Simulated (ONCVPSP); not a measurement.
Pseudopotential generation for Ge (Z = 32): ONCV, PBE, fully relativistic.

```json
{
 "Element": "germanium (Ge)",
 "Generator": "ONCVPSP 4.0.1",
 "Type": "optimised norm-conserving Vanderbilt (ONCV)",
 "Functional": "PBE",
 "Relativity": "fully relativistic",
 "Frozen core": "[Ar] 3d10",
 "Valence charge": "4",
 "Reference configuration": "4s2 4p2",
 "Partial waves": "4s: rc 1.35 bohr, ncon 5, nbas 8, qcut 5.2 1/bohr, 1 projector; 4p: rc 2.45 bohr, ncon 4, nbas 7, qcut 2.9 1/bohr, 3 projectors, debl 3.7 Ha; d scattering state at 0.08 Ha: rc 2.15 bohr, ncon 4, nbas 7, qcut 5.3 1/bohr, 1 projector",
 "Local potential": "polynomial inside 1.00 bohr (lpopt 2, dvloc0 1 Ha)",
 "Core correction": "Teter function, fcfact 5.75, rcfact 1.25"
}
```

Open shells are filled in proportion to 2j + 1.

(1) Does the generator finish with these settings?

Results:

(1) No. ONCVPSP 4.0.1 stopped with "optimize: ERROR ps0norm > uunorm, code will stop": the continuity conditions at rc already need more norm inside rc than the all-electron wave has, so norm conservation cannot be met. It happened in the s channel.

Run time: the ONCVPSP run behind this lasted 0.31 s of wall time on one thread (processor not recorded).
